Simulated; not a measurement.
Frontier orbitals of CH$_{6}$N$_{2}$Sn.

```xyz
10

N    -0.318    1.162    1.243
C    -0.972    0.540    0.264
N    -0.418   -0.311   -0.520
Sn    1.783   -0.949   -0.414
H     0.664    0.954    1.385
H    -0.783    1.817    1.842
H    -2.026    0.804    0.168
H    -1.037   -0.700   -1.215
H     1.236   -2.621   -0.591
H     1.872   -0.696   -2.162
```

The species carries charge 0 and has multiplicity 1. Correlated methods include outer-core shells of Sn, which these sets cover unevenly. Sn: def2 effective core potential. The bonds changed during the relaxation, so this is another structure than the one it started from. The structure was optimised at the PBE0-D4/def2-TZVP level. It is one conformer, not always the lowest. Basis def2-TZVPP.

```
 functional  HOMO (eV)  LUMO (eV)  gap (eV)
LDA (SPW92)      -4.58      -1.72      2.86
        PBE      -4.43      -1.49      2.94
       BLYP      -4.32      -1.38      2.94
     r2SCAN      -4.62      -1.28      3.34
       PBE0      -5.32      -0.44      4.88
    r2SCANh      -4.95      -0.89      4.06
  CAM-B3LYP      -6.52       0.71      7.23
    LC-ωPBE      -7.68       1.82      9.50
    ωB97X-V      -7.42       1.68      9.10
    ωB97M-V      -7.34       1.38      8.72
```

Against PBE, PBE0 changes HOMO and LUMO by −0.89 and +1.04 eV, ωB97M-V by −2.91 and +2.87 eV. A gap of 2.94 eV thus becomes 8.72 eV for the same molecule, so an orbital gap means little without its functional. A positive LUMO is unbound and depends on the basis.

LC-ωPBE has ω = 0.4 bohr⁻¹.

Wall-clock times of runs on this molecule (10 atoms): LC-wPBE/def2-TZVPP single point, 2.3 s; PBE0-D4/def2-TZVPP single point, 2.5 s; wB97X-V/def2-TZVPP single point, 7 s; wB97M-V/def2-TZVPP single point, 10 s; PBE0-D4/def2-TZVP relaxation, 25 s; PBE0-D4/def2-TZVP vibrational analysis, 2 min. They ran on 4 threads (processor not recorded). The program was a development build.
